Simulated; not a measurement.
Reading a saddle point

A first-order saddle point of CH10O2Si2, singlet, PBE0-D4/def2-TZVP, with one imaginary mode of 1137i cm⁻¹:

Si1  (-0.598, 0.405, 0.326)
H2  (0.831, 0.730, -0.686)
O3  (-1.450, 0.021, -1.025)
Si4  (-1.097, 0.156, -2.627)
H5  (-0.545, 1.829, 0.749)
H6  (-1.475, -0.234, 1.357)
H7  (1.310, 0.053, 0.146)
O8  (0.841, -0.567, 0.928)
C9  (1.236, -0.707, 2.292)
H10  (-2.315, -0.251, -3.371)
H11  (-0.745, 1.552, -2.992)
H12  (0.028, -0.742, -2.996)
H13  (1.741, 0.196, 2.638)
H14  (1.901, -1.566, 2.378)
H15  (0.336, -0.874, 2.884)
(Å)

Basis: def2-TZVPP and def2-QZVPP; cores frozen in the correlated methods. Extrapolation: Hartree–Fock as exp(−7.88 √X), correlation as X^−2.97.

(1) Which contacts change along the imaginary mode, and what lies on either side? (A judgement: the text doesn't fix the answer.)

(2) Which side is lower, and how far does the saddle lie above each? (To be estimated.)

No T1 diagnostic of these runs exceeds 0.013.

Answers

(1) By the calculation: The step is Si₂H₆O ([SiH3][O][SiH3]) + CH₄O ([CH3][OH]) → CH₈O₂Si₂ ([CH3][O][SiH2][O][SiH3]) + H₂, with the molecules in contact on both sides. Shortening one way: Si1–O8, H2–H7; lengthening the same way: Si1–H2, H7–O8.
| pair | one side (Å) | saddle (Å) | other side (Å) |
| --- | --- | --- | --- |
| Si1–O8 | 2.70 | 1.84 | 1.64 |
| H2–H7 | 2.79 | 1.17 | 0.75 |
| Si1–H2 | 1.48 | 1.78 | 4.60 |
| H7–O8 | 0.96 | 1.10 | 2.55 |

(2) Computed: The side with Si1–O8, H2–H7 short is lower by 18.77 kcal/mol; the saddle lies 53.94 kcal/mol above it and 35.17 kcal/mol above the other (CCSD(T) at an estimated basis limit (MP2 extrapolated from triple and quadruple zeta, plus CCSD(T) − MP2 in triple zeta); electronic energies).

Labels in which every atom is bracketed show which atoms are joined, not bond orders.

For scale, one of the runs: CCSD(T)/def2-TZVPP, 317 basis functions, launched by `dft run in.yaml --threads 8 --pin off --events-out ev --progress --plain --max-ram 19148MiB`. The run took 3.7 min on 8 CPU threads of an Arm Neoverse V2 (shared host), with 12 GiB of host memory at its peak.
